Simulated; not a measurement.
Species: C₃H₈O, charge 0, singlet. C3H8O (SMILES CCCO).
B3LYP-D3(BJ)/def2-TZVP minimum from the program:
```xyz
12

C     -1.8645    -0.1931    -0.3023
C     -0.5633    -0.0415     0.4803
C      0.6470     0.0514    -0.4275
O      1.8098     0.1901     0.3857
H     -1.8566    -1.0970    -0.9161
H     -2.0299     0.6578    -0.9677
H     -2.7210    -0.2579     0.3699
H     -0.5982     0.8550     1.1046
H     -0.4258    -0.8898     1.1558
H      0.5406     0.9120    -1.1014
H      0.7147    -0.8511    -1.0496
H      2.5829     0.2497    -0.1841
```
Charge 0, spin multiplicity 1.

Total energies in hartree. UHF or UKS for unpaired electrons; spin-orbit terms are left out. Correlated methods leave the cores frozen. No relativity. Where a partner has so few electrons that a lower coupled-cluster level is exact, that level stands in.

| species | HF/cc-pVTZ | CCSD(T)/cc-pVTZ | HF/cc-pVQZ | CCSD(T)/cc-pVQZ | CCSD(T)/cc-pVDZ | CCSDT(Q)/cc-pVDZ |
|---|---|---|---|---|---|---|
| 1: C3H8O (SMILES CCCO) | -193.19017 | -194.03478 | -193.20431 | -194.09592 | -193.82103 | -193.82313 |
| 2: C (triplet) | -37.69157 | -37.78076 | -37.69331 | -37.78654 | -37.76038 | -37.76071 |
| 3: O (triplet) | -74.81176 | -74.97396 | -74.81729 | -74.99357 | -74.90995 | -74.91013 |
| 4: H (doublet) | -0.49981 | -0.49981 | -0.49995 | -0.49995 | -0.49928 | -0.49928 |

### Question
Work out the enthalpy of formation at 298 K (by atomisation, with harmonic B3LYP-D3(BJ) thermal terms and the atoms' measured values of the G2/97 table; no spin-orbit terms) in kJ/mol: take Hartree-Fock from cc-pVQZ, extrapolate the CCSD(T) correlation energy as X^-3 (X = 3, 4), and add CCSDT(Q) - CCSD(T) in cc-pVDZ. The further terms named in the bracket sum to +1.66385 hartree. 1 hartree = 2625.5 kJ/mol.

### Answer

Species 1: correlation (64·(-0.89161) - 27·(-0.84461))/37 = -0.92591; step -0.00210; E1 = -193.20431 + (-0.92591) + (-0.00210) = -194.13232
Species 2: correlation (64·(-0.09323) - 27·(-0.08919))/37 = -0.09618; step -0.00033; E2 = -37.69331 + (-0.09618) + (-0.00033) = -37.78982
Species 3: correlation (64·(-0.17628) - 27·(-0.16220))/37 = -0.18655; step -0.00018; E3 = -74.81729 + (-0.18655) + (-0.00018) = -75.00402
Species 4: correlation (64·(0.00000) - 27·(0.00000))/37 = 0.00000; step +0.00000; E4 = -0.49995 + (0.00000) + (+0.00000) = -0.49995
+1·E1 -3·E2 -1·E3 -8·E4 +1.66385 = -0.09539 hartree = -250.4 kJ/mol. Measured: -61.0 kcal/mol, -255.1 kJ/mol (CRC Handbook, as tabulated in the package chemicals); atomic spin-orbit terms, which the calculations lack, would raise the computed values. The composite differs from it by +4.7 kJ/mol; core, relativistic and spin-orbit terms are not in it.
